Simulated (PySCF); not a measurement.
PySCF was given this input:
```python
from pyscf import gto, scf
from pyscf.geomopt import geometric_solver

mol = gto.M(
    atom='''
Si    0.00888513    0.02537588   -1.12578133
S    -0.00560789   -0.03736334    0.98183100
''',
    basis='6-31g**',
    charge=-1,
    spin=1,
    verbose=3,
)

def method(m):
    mf = scf.UHF(m)
    return mf

conv, mol_eq = geometric_solver.kernel(method(mol), maxsteps=100)
print('optimisation converged:', conv)
print(mol_eq.tostring(format='xyz'))
mf = method(mol_eq)
mf.kernel()
```

Task: Estimate the <S^2> that HF/6-31G** run with PySCF returns for this input.

Result: 0.768

Task: Estimate the total energy at the end of the optimisation that HF/6-31G** returns for this input.

Result: -686.4401 Eh

Task: What number of basis functions does HF/6-31G** give?

Result: 36

Task: What Mulliken (on the basis functions themselves) charges in atom order does HF/6-31G** give?

Result: Si1 -0.21, S2 -0.79

These values belong to the state on which the SCF converged, which isn't shown to be the lowest.
